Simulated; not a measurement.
Ga II, configuration [Ar] 3d10 4s2 (the NIST ground configuration). Calculated with a radial shooting solver on a logarithmic mesh with Libxc functionals: scalar-relativistic Kohn-Sham, PBE, spin-unpolarised, spherical densities, finite nucleus; Fermi nuclear charge, rms radius 3.9973 fm.

Local quantities along the radius. ELF = 1/(1 + alpha^2) is the electron localisation function; alpha = (tau - tau_W)/tau_unif compares the Pauli kinetic energy density with that of the uniform gas. tau is taken from the large components.

```
   r/bohr * ELF (the largest magnitude, 1, reaches the edge; | marks zero)
 0.004138 |                                                      *
 0.005388 |                                                      *
 0.007073 |                                                      *
  0.00921 |                                                      *
  0.01209 |                                                      *
  0.01574 |                                                      *
  0.02066 |                                                      *
   0.0269 |                                                     *
  0.03503 |                                                  *
  0.04598 |                                        *
  0.05987 |                      *
  0.07859 |               *
   0.1023 |                        *
   0.1343 |                                       *
   0.1749 |                                           *
   0.2278 |                                 *
   0.2989 |             *
   0.3893 |                  *
   0.5109 |                                     *
   0.6653 |                                         *
   0.8733 |                                   *
    1.137 |                   *
    1.481 |          *
    1.944 |               *
    2.531 |                               *
    3.322 |                                          *
    4.325 |                                             *
    5.677 |                                        *
    7.393 |                    *
```

On this mesh the ELF has minima near r = 0.079, 0.34, 1.5 bohr, which separate the shells, and maxima near 0.17 (0.80), 0.67 (0.77), 4.3 (0.83).

Self-consistent cycle (total energy in hartree, residual of the potential): 1: -1939.919839, 5e+00; 2: -1942.862642, 2e+00; 3: -1943.662245, 6e-01; 4: -1943.625702, 7e-01; 5: -1943.691102, 3e-01; 6: -1943.718030, 2e-02; 7: -1943.718114, 2e-02; 8: -1943.718175, 9e-05; 9: -1943.718175, 8e-05; 10: -1943.718175, 4e-05; 11: -1943.718175, 9e-06; 12: -1943.718175, 1e-05; 13: -1943.718175, 5e-07; 14: -1943.718175, 4e-07; 15: -1943.718175, 6e-09.

Run time: the run behind this took 0.12 s of wall time on one thread of Arm Neoverse N1. The host was shared with other jobs.
